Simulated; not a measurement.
One composition, many first guesses: CH7NSi, drawn as C[SiH2]N. Multiplicity 1 throughout.

Each start was first relaxed at a cheaper level, as named. Atoms are numbered as in the pre-relaxed start A:

```xyz
10

C      1.3296     0.4582     0.1103
Si    -0.1607    -0.6281    -0.1675
N     -1.5980     0.3191    -0.0596
H      2.2499    -0.1274     0.0405
H      1.3714     1.2611    -0.6286
H      1.3023     0.9115     1.1051
H     -0.0873    -1.7637     0.8050
H     -0.1602    -1.2227    -1.5321
H     -2.4506    -0.0407    -0.4581
H     -1.7963     0.8326     0.7849
```
Charge 0, spin multiplicity 1.

The numbers are results of frozen-core MP2/def2-TZVP, restricted as run, not measurements.

|  | start | first stationary point | final structure | point group | ΔE (kcal/mol) |
|---|---|---|---|---|---|
| A | every atom displaced at random, sigma 0.10 A; pre-relaxed with PBE0/def2-TZVP | minimum | same bonds | C1 | 0.0 |
| B | positions of Si2 and N3 exchanged; pre-relaxed with PBE0/def2-TZVP | minimum | C[NH2+][SiH2-] | C1 | 55.7 |
| C | positions of C1 and Si2 exchanged; pre-relaxed with PBE0/def2-TZVP | minimum | NC[SiH3] | C1 | 35.6 |

ΔE is the electronic energy of the final structure above the lowest one found. Bonds are judged by distance (1.2 times the sum of covalent radii, 1.32 for bridging hydrogen, 1.5 where pieces are held stiffly; atoms across a flat four-ring of two O, N, S or halogen bridges, and doubly bridged s-block atoms, are not joined). A few starts can't show that the lowest structure is among them.
